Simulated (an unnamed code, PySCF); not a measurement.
Reaction (SMILES): COB(F)OC [fluoro(dimethoxy)borane] + 5 [H][H] (H2) → B (BH3) + 2 C (CH4) + F (HF) + 2 O (H2O)
Each molecule is optimised on its own at B3LYP-D3(BJ)/def2-TZVP (unnamed code), one conformer each, not searched for the lowest. Frequencies are from the unnamed code or PySCF.
Geometry of the first species:
SMILES: COB(F)OC
```xyz
12

B     -0.0055     0.0056     0.0167
F      0.3997    -0.4058    -1.2047
O     -1.2970    -0.1195     0.3934
C     -2.3001    -0.6824    -0.4436
O      0.8722     0.5506     0.8874
C      2.2514     0.7320     0.5899
H     -2.7085    -1.5676     0.0453
H     -1.9053    -0.9601    -1.4213
H     -3.0979     0.0500    -0.5707
H      2.4792     1.7983     0.6154
H      2.5124     0.3307    -0.3898
H      2.8406     0.2271     1.3560
```

Wanted: energy of full hydrogenation (enthalpy at 298 K, with B3LYP-D3(BJ) rigid-rotor harmonic-oscillator terms), in kJ/mol. Cores are frozen in the correlated levels unless marked. Spin-orbit coupling is left out. No relativistic terms. CBS marks a two-point X^-3 extrapolation of the correlation energy; Hartree-Fock from the larger set.

| level | program | energy of full hydrogenation (kJ/mol) |
|---|---|---|
| PBE/def2-TZVPD | unnamed code | 172.5 |
| PBE0/STO-3G | unnamed code | 592.3 |
| PBE0/def2-QZVPP | unnamed code | 154.2 |
| BHLYP-D4/def2-TZVPD | unnamed code + dftd4 | 181.3 |
| r2SCAN0-D4/def2-TZVPD | unnamed code + dftd4 | 190.0 |
| B2GP-PLYP-D3(BJ)/def2-TZVPD | unnamed code + dftd3 | 187.1 |
| B2PLYP-D4/def2-TZVPD | unnamed code + dftd4 | 188.1 |
| RPA@PBE/cc-pVQZ | unnamed code | 176.2 |
| MP2/6-31G | unnamed code | 241.3 |
| MP2/aug-cc-pVTZ | unnamed code | 165.8 |
| MP2/cc-pVQZ | unnamed code | 177.7 |
| SCS-MP2/cc-pVQZ | unnamed code | 173.8 |
| CCSD/cc-pVDZ | unnamed code | 187.0 |
| CCSD(T)/cc-pVTZ | unnamed code | 189.6 |
| CCSD(T)/CBS(cc-pVTZ,cc-pVQZ) | unnamed code | 173.8 |
